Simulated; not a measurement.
Results of a calculation; reference values are marked as such.
Species: the zirconium ion Zr4+. Configuration: [Ar] 3d10 4p6 4d2 (not the ground configuration).

Level of theory: Dirac Kohn-Sham, SOGGA, spin-unpolarised, spherical densities, finite nucleus; open shells fill j = l - 1/2 first; Fermi nuclear charge, rms radius 4.2694 fm (a radial shooting solver on a logarithmic mesh with Libxc functionals).

Energy parts (eV):
part                       energy
total                  -97679.441
kinetic                100936.122
electron-nucleus      -234030.421
Hartree                 38411.264
exchange-correlation    -2996.406

Orbitals (lengths in bohr, moments of r in powers of bohr; <r^-3> diverges for s and p1/2; r(90%) holds 90 % of the orbital's charge):
orbital	occ.	eigenvalue (eV)	r(90%)	<r^-3>	<r^4>
1s1/2	2	-17858.24	0.0664	-	8.885e-06
2s1/2	2	-2518.765	0.251	-	0.001675
2p1/2	2	-2310.674	0.227	-	0.001122
2p3/2	4	-2224.878	0.233	2034	0.001243
3s1/2	2	-455.5120	0.678	-	0.09023
3p1/2	2	-377.9889	0.689	-	0.09545
3p3/2	4	-364.2919	0.704	328.6	0.1041
3d3/2	4	-227.4325	0.722	46.65	0.1169
3d5/2	6	-224.9240	0.727	44.68	0.1202
4p1/2	2	-78.6380	1.86	-	5.154
4p3/2	4	-76.6000	1.90	49.16	5.553
4d3/2	2	-43.8128	2.46	4.709	15.36
4d5/2	0	-43.5640	2.47	4.518	15.67

The highest occupied level is 4d3/2 at -43.813 eV. The density falls to 0.001 e/bohr^3 at r = 3.17 bohr. Summed over all electrons, <r^2> = 22.09 bohr^2, which gives a Langevin (diamagnetic) susceptibility term of -17.5 x 10^-6 cm^3/mol.

Timing: the run behind this took 0.14 s on one thread (processor not recorded).
